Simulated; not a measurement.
CH$_{6}$S$_{2}$Si (`C[SiH2]SS`). Total charge 0; spin multiplicity 1.

```xyz
10

C    -1.455   -0.195   -0.068
Si    0.274   -0.568   -0.648
S     1.516    1.188   -0.679
S     1.419    1.655    1.329
H    -1.940    0.519   -0.736
H    -2.050   -1.112   -0.046
H    -1.434    0.226    0.939
H     0.918   -1.587    0.222
H     0.290   -1.040   -2.060
H     2.462    0.914    1.747
```

Question: List the harmonic frequencies (cm⁻¹, unscaled) at PBE0-D4/def2-TZVP. (Best estimate.)

Answer: The calculation gave: 85, 126, 163, 202, 272, 466, 502, 527, 659, 691, 743, 879, 884, 899, 935, 1272, 1442, 1451, 2210, 2219, 2671, 3053, 3138, 3150.

Question: Is this a minimum?

Answer: Yes, all 24 modes are real.

Question: Give the ideal-gas thermochemistry at 298.15 K and 1 bar (rigid rotor, harmonic oscillator; point group C1, symmetry number 1).

Answer: Zero-point energy 171.3 kJ/mol; H(298) − E = 192.6 kJ/mol; entropy 350.7 J/(mol·K), of which translation 167.5, rotation 114.0, vibration 69.2; G(298) − E = 88.1 kJ/mol. Modes under 100 cm⁻¹ are hindered rotations or soft bends, so the harmonic entropy is rough.

Question: Rotational constants (cm⁻¹)?

Answer: 0.1749, 0.0704, 0.05674.

Wall times of runs on this molecule (10 atoms): PBE0-D4/def2-TZVP relaxation, 41 s; PBE0-D4/def2-TZVP vibrational analysis, 3.6 min. They ran on 2 threads of Arm Neoverse V1. The hosts were shared, so the times are rough. The program was a development build.
